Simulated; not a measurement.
Values are calculated unless marked as measured or tabulated.
Rn XI, configuration [Kr] 4d10 4f14 5s2 5p(1/2: 2, 3/2: 3) 5d(3/2: 4, 5/2: 5) (not the ground configuration).

Level of theory: Dirac Kohn-Sham, PBE, spin-unpolarised, spherical densities, finite nucleus; Fermi nuclear charge, rms radius 5.6915 fm (a radial shooting solver on a logarithmic mesh with Libxc functionals).

Energy parts (hartree):
| part | energy |
|---|---|
| total | -23581.8531 |
| kinetic | 27937.8605 |
| electron-nucleus | -59643.4978 |
| Hartree | 8542.5302 |
| exchange-correlation | -418.7460 |

Orbitals (lengths in bohr, moments of r in powers of bohr):
orbital,occ.,eigenvalue (hartree),<1/r>,<r>,small-component weight
1s1/2,2,-3620.369,109.2,0.01505,1.09e-01
2s1/2,2,-663.4030,27.24,0.06253,2.53e-02
2p1/2,2,-638.8675,27.21,0.05102,2.55e-02
2p3/2,4,-537.7797,21.08,0.06045,2.21e-02
3s1/2,2,-167.0015,9.969,0.1626,8.61e-03
3p1/2,2,-155.7861,9.883,0.1532,8.56e-03
3p3/2,4,-132.9196,8.275,0.1703,7.57e-03
3d3/2,4,-114.5815,8.176,0.1475,7.46e-03
3d5/2,6,-109.7928,7.831,0.1526,7.20e-03
4s1/2,2,-44.13499,4.255,0.3564,3.03e-03
4p1/2,2,-39.17409,4.147,0.3561,2.94e-03
4p3/2,4,-33.41873,3.593,0.3911,2.55e-03
4d3/2,4,-25.35677,3.405,0.3918,2.35e-03
4d5/2,6,-24.28279,3.284,0.4027,2.25e-03
4f5/2,6,-13.75756,2.984,0.4026,1.91e-03
4f7/2,8,-13.49693,2.938,0.4082,1.87e-03
5s1/2,2,-12.88328,1.846,0.7603,9.09e-04
5p1/2,2,-11.05425,1.738,0.7969,8.26e-04
5p3/2,3,-9.79079,1.544,0.8717,7.11e-04
5d3/2,4,-7.07803,1.337,0.9853,5.55e-04
5d5/2,5,-6.88697,1.298,1.010,5.32e-04

The highest occupied level is 5d5/2 at -187.40 eV. Summed over all electrons, <r^2> = 21.78 bohr^2, which gives a Langevin (diamagnetic) susceptibility term of -17.2 x 10^-6 cm^3/mol.

Run time: the calculation behind this took 0.12 s on one thread (processor not recorded).
